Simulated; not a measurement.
Saddle point of CH6ClGaO, closed shell (CH₄ClGaO ([CH3][Ga]([OH])[Cl]) + H₂ → CH₄ClGa ([CH3][GaH][Cl]) + H₂O (still joined by a long Ga–O bond); bonds formed: Ga1–H6, O2–H5; bonds broken: H5–H6; bonds weakened to dative contacts: Ga1–O2), PBE0-D4/def2-TZVP structure:

Ga1  (-0.425, 0.167, -0.084)
O2  (0.798, 1.194, -1.197)
C3  (0.197, -1.494, 0.709)
Cl4  (-2.425, 0.506, -0.821)
H5  (0.493, 1.760, -0.062)
H6  (0.044, 1.687, 0.829)
H7  (0.377, 1.628, -1.946)
H8  (1.241, -1.400, 1.008)
H9  (-0.406, -1.747, 1.582)
H10  (0.106, -2.302, -0.019)
(Å)

Energies are electronic, without zero-point energy. Barriers and step energies count from the start structure reached by relaxing down the imaginary mode; all methods use the PBE0-D4 structures, on which another method's saddle can fall below an end. Program: an electronic-structure code. Basis: def2-TZVPP, with def2-QZVPP for the basis limit. Cores are frozen in the correlated methods. Filled d shells of the heavier atoms are correlated. The def2 sets are not built for correlating such inner shells, so the correlated values are less sure here. B3LYP uses VWN-RPA correlation. Extrapolation: Hartree–Fock as exp(−7.88 √X), correlation as X^−2.97.

```json
{"method": "SPW92", "barrier (eV)": "0.524", "step energy (eV)": "-0.381"}
{"method": "PBE-D4", "barrier (eV)": "0.864", "step energy (eV)": "-0.145"}
{"method": "BLYP-D4", "barrier (eV)": "1.041", "step energy (eV)": "-0.040"}
{"method": "r2SCAN-D4", "barrier (eV)": "0.923", "step energy (eV)": "-0.160"}
{"method": "B97M-V", "barrier (eV)": "0.976", "step energy (eV)": "-0.251"}
{"method": "PBE0-D4", "barrier (eV)": "0.932", "step energy (eV)": "-0.225"}
{"method": "B3LYP-D4", "barrier (eV)": "1.069", "step energy (eV)": "-0.123"}
{"method": "r2SCAN0-D4", "barrier (eV)": "0.976", "step energy (eV)": "-0.223"}
{"method": "BHLYP-D4", "barrier (eV)": "1.157", "step energy (eV)": "-0.204"}
{"method": "CAM-B3LYP-D4", "barrier (eV)": "1.052", "step energy (eV)": "-0.183"}
{"method": "wB97X-V", "barrier (eV)": "1.076", "step energy (eV)": "-0.176"}
{"method": "wB97M-V", "barrier (eV)": "1.062", "step energy (eV)": "-0.211"}
{"method": "B2PLYP", "barrier (eV)": "?", "step energy (eV)": "-0.103"}
{"method": "PBE-QIDH", "barrier (eV)": "?", "step energy (eV)": "-0.213"}
{"method": "RPA on PBE", "barrier (eV)": "?", "step energy (eV)": "-0.127"}
{"method": "HF", "barrier (eV)": "1.486", "step energy (eV)": "-0.170"}
{"method": "MP2", "barrier (eV)": "1.097", "step energy (eV)": "-0.103"}
{"method": "CCSD", "barrier (eV)": "1.154", "step energy (eV)": "-0.180"}
{"method": "CCSD(T)", "barrier (eV)": "1.098", "step energy (eV)": "-0.159"}
```

Q: Fill in the withheld barriers. (Judge from chemistry; the value comes from the calculation.)

A: Computed: PBE-QIDH 1.017; B2PLYP 1.103; RPA on PBE 1.101 eV. Each is the energy of the saddle less that of the start structure, by the same method.

For comparison, the barrier by CCSD(T) at an estimated basis limit (MP2 extrapolated from triple and quadruple zeta, plus CCSD(T) − MP2 in triple zeta) is 1.122 eV.

T1 diagnostic: at most 0.013.

Labels in which every atom is bracketed show which atoms are joined, not bond orders.

For scale, one of the runs: CCSD(T)/def2-TZVPP, 236 basis functions, launched by `dft run in.yaml --threads 8 --pin off --events-out ev --progress --plain --max-ram 19148MiB`. The run took 25 s on 8 CPU threads of an Intel Xeon 6975P-C (shared host), with 4.7 GiB of host memory at its peak.
